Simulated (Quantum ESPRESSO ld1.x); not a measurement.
The numbers below are computed, except where a source is named.
Fr5+, 82 electrons, occupied as [Hg] 6p2. Level of theory: non-relativistic Kohn-Sham, LDA (Slater exchange, VWN5 correlation), spin-unpolarised, spherical densities, point nucleus; relativity is left out, which matters for an element this heavy (ld1.x of Quantum ESPRESSO 7.5).

Normalised radial functions P(r) = r R(r), r in bohr:

```
   r/bohr * 4p, o 4d, + 5p (the largest magnitude, 1.76, reaches the edge; | marks zero, & curves that meet)
 0.001043                             &
 0.001619                             &
 0.002514                             &
 0.003935                             &*
  0.00611                             o&
 0.009486                             o+ *
  0.01473                             |o +  *
  0.02305                             | o +     *
   0.0358                             |    &      *
  0.05558                             |  +   *  o
  0.08699                      *  +   |               o
   0.1351            *        +       |           o
   0.2097                    o        |*+
   0.3257  o                          |          +               *
   0.5097         o              +    |                    *
   0.7914         +              o    |    *
    1.229                  +          &
    1.923                           + &
    2.986                             &
    4.637                             &
```

4p: eigenvalue -832.31 eV, 2 radial nodes at r = 0.0710, 0.205 bohr, <r> = 0.395 bohr, 90 % of the charge inside 0.570 bohr. 4d: eigenvalue -619.08 eV, 1 radial node at r = 0.180 bohr, <r> = 0.395 bohr, 90 % of the charge inside 0.584 bohr. 5p: eigenvalue -187.29 eV, 3 radial nodes at r = 0.0701, 0.196, 0.465 bohr, <r> = 0.883 bohr, 90 % of the charge inside 1.26 bohr.

The calculation behind this took 1.4 s on one thread (processor not recorded).
